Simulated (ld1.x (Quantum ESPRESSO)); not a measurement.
## What one change does to a pseudopotential (Np (Z = 93), TM)

* Element: Np (Z = 93)
* Generator: ld1.x (Quantum ESPRESSO) 7.5
* Type: norm-conserving Troullier–Martins (Kleinman–Bylander form)
* Functional: PBEsol
* Relativity: scalar-relativistic
* Frozen core: [Xe] 4f14 5d10 6s2
* Valence charge: 13
* Reference configuration: 5f4 6p6 6d2 7s1 7p0
* Partial waves: 7s (bound): rc 2.75 bohr; 6p (bound): rc 2.45 bohr; 6d (bound): rc 3.85 bohr; 5f (bound): rc 1.65 bohr
* Local potential: all-electron potential smoothed inside 3.30 bohr (lloc = -2)
* Core correction: none

All-electron outer shells of the reference configuration (PBEsol, scalar-relativistic, ld1.x):

```
shell  level (eV)  outermost node (bohr)  outermost maximum (bohr)
   5d     -103.80                   0.42                      0.78
   6s      -49.16                   0.76                      1.32
   6p      -23.23                   0.87                      1.58
   7s       -4.02                   1.71                      3.46
   5f       -3.49                   0.43                      1.02
   6d       -1.84                   1.05                      2.41
   7p       -1.00                   2.19                      5.04
```

Change: wave 5f (bound): rc 1.65 bohr becomes 5f (bound): rc 1.18 bohr.

Cutoffs: the cutoffs (Ry, on a coarse ladder) from which the occupation-weighted sum of valence levels, in a spherical-Bessel basis at the reference potential, stays within 10 and 1 mRy of its value at 400 Ry; they do not see the model core or the augmentation charge, which bear on the density cutoff. Errors are all-electron minus pseudo energies relative to the spin-unpolarised reference configuration.

Task: Predict the effect on cutoff, ghosts and configuration errors.

Result: The potential gets harder (100 Ry and 110 Ry → 140 Ry and 160 Ry); the errors of the 7 common tests hardly move; neither file shows a bound ghost. A smaller radius makes the pseudo-wave follow the all-electron one further in, where it bends more sharply, so more plane waves are needed.

```tsv
quantity	base	changed
cutoff, loose	100 Ry	140 Ry
cutoff, tight	110 Ry	160 Ry
loose cutoff by channel (10 mRy a level)	s 8 Ry, p 15 Ry, d 8 Ry, f 90 Ry	s 8 Ry, p 15 Ry, d 8 Ry, f 120 Ry
bound ghosts	none	none
error for 5f4 6p6 6d1 7s2 7p0, meV [ΔE -2.12 eV]	+0.9	+0.9
error for 5f4 6p6 6d1 7s1 7p0, meV [ΔE 4.74 eV]	+6.8	+6.7
error for 5f4 6p6 6d1 7s0 7p0, meV [ΔE 16.97 eV]	-14	-15
error for 5f4 6p6 6d1.5 7s1.5 7p0, meV [ΔE -1.08 eV]	+0.8	+0.8
error for 5f4 6p6 6d0 7s2 7p1, meV [ΔE -0.52 eV]	-111	-112
error for 5f5 6p6 6d1 7s0 7p0, meV [ΔE 5.20 eV]	-237	-254
error for 5f4 6p5 6d1 7s2 7p0, meV [ΔE 26.34 eV]	+53	+53
s: phases at 4.21 bohr within 0.05 rad from the reference energy up to (Ry; the scan ends near 5)	0.3	0.3
p: phases at 4.21 bohr within 0.05 rad from the reference energy up to (Ry; the scan ends near 5)	-0.2	-0.2
d: phases at 4.21 bohr within 0.05 rad from the reference energy up to (Ry; the scan ends near 5)	1.0	1.0
f: phases at 4.21 bohr within 0.05 rad from the reference energy up to (Ry; the scan ends near 5)	0.5	0.5
```

Timing: two timed runs behind this needed 3.8 s of wall time each, on one thread (processor not recorded).
